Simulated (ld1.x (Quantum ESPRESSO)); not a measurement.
Configuration tests for Cm (Z = 96) (TM)

curium, norm-conserving Troullier–Martins (Kleinman–Bylander form), made with ld1.x (Quantum ESPRESSO) 7.5 (PBEsol, fully relativistic). Core [Rn], reference 5f7 6d1.5 7s1.5 7p0. Waves: 7p (bound, empty): rc 3.80 bohr; 6d (bound): rc 3.90 bohr; 5f (bound): rc 1.05 bohr; 7s (bound): rc 2.60 bohr. Local part: the s channel. Core correction: Bessel-smoothed model core inside 0.95 bohr.

Open shells are filled in proportion to 2j + 1 (rel_dist='average').

Energies are relative to the spin-unpolarised reference configuration 5f7 6d1.5 7s1.5 7p0; without spin polarisation the order of configurations can differ from experiment.

| valence configuration | charge | ΔE all-electron (eV) | error AE − PS (meV) |
| --- | --- | --- | --- |
| 5f7 6d1 7s2 7p0 | 0 | -1.269 | -1.8 |
| 5f7 6d1 7s1 7p0 | +1 | 5.919 | -8.9 |
| 5f7 6d1 7s0 7p0 | +2 | 18.732 | -79 |
| 5f6 6d0 7s0 7p0 | +4 | 75.448 | -2543 |
| 5f7 6d0 7s2 7p0 | +1 | 3.990 | -25 |

(1) What are ΔE and the potential's error for 5f7 6d2 7s0 7p0?

(2) What are ΔE and the potential's error for 5f7 6d1 7s1.5 7p0?

## Answers

(1) ΔE = 8.049 eV all-electron; the error (AE − PS) is -11 meV.

(2) ΔE = 1.654 eV all-electron; the error (AE − PS) is -2.6 meV.

These tests converged, but a pseudo level misses the all-electron one widely, so the file describes the atom poorly there or has found another state: 5f6 6d0 7s0 7p0: 5f by 3.7 eV (a node warning on the way).

The run behind this took 2.9 s on one thread (processor not recorded).
